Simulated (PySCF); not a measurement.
# Ions at one geometry of [Pb(CCH)3]+

PySCF 2.14.0, RKS TPSS, Pb def2-SVP with ECP60, C def2-SVP, H def2-SVP; non-relativistic Hamiltonian with scalar-relativistic core potentials where named; density fitting; no spin-orbit coupling; singlets restricted, open shells unrestricted. The geometry is relaxed for charge +1, singlet, vacuum:

```xyz
10

Pb    0.7230    0.0000    0.0000
C    -0.3159    0.0000    1.8191
C    -0.9002    0.0000    2.8946
H    -1.4190    0.0000    3.8441
C    -0.3159    0.0000   -1.8191
C    -0.9002    0.0000   -2.8946
H    -1.4190    0.0000   -3.8441
C     2.8183    0.0000    0.0000
C     4.0424    0.0000    0.0000
H     5.1243    0.0000    0.0000
```

Energies count from the relaxed state; an electron taken off or put on is at rest in vacuum. Charges and spins are Mulliken's.

```csv
state,energy (eV),spin squared,charge on Pb1 (e),spin on Pb1 (e),dipole about the centre of mass (D)
"charge +1, singlet, vacuum",0.00,0.00,0.93,0.00,0.07
"charge 0, doublet, vacuum",-6.32,0.76,0.46,0.77,0.04
```

**Question.** What does the state charge +2, doublet, vacuum give?

**Answer.** energy (eV) 14.24, spin squared 0.75, charge on Pb1 (e) 1.09, spin on Pb1 (e) -0.05, dipole about the centre of mass (D) 0.15.

With an electron taken off (doublet) the charges change, summed by element, by Pb +0.16 e, C +0.65 e, H +0.18 e. The vertical ionisation energy is 14.24 eV, against −ε(HOMO) = 11.82 eV of the relaxed state. The level lies 2.4 eV too high, as is usual for semilocal functionals and global hybrids, which keep a self-interaction error.

With an electron put on (doublet) the charges change, summed by element, by Pb -0.47 e, C -0.34 e, H -0.19 e. The vertical electron affinity is 6.32 eV, against −ε(LUMO) = 8.62 eV of the relaxed state.

Open shells may have lower solutions than those found. Hard to converge, so the more doubtful: charge +2, doublet, vacuum.

No frequency check is given that shows the relaxed geometry to be a minimum.

Run times: 4 timed runs behind this (inputs of 10 atoms) took 11 s to 2.8 min of wall time each, on 2 threads of Arm Neoverse V1. The hosts were shared, so the times are rough.
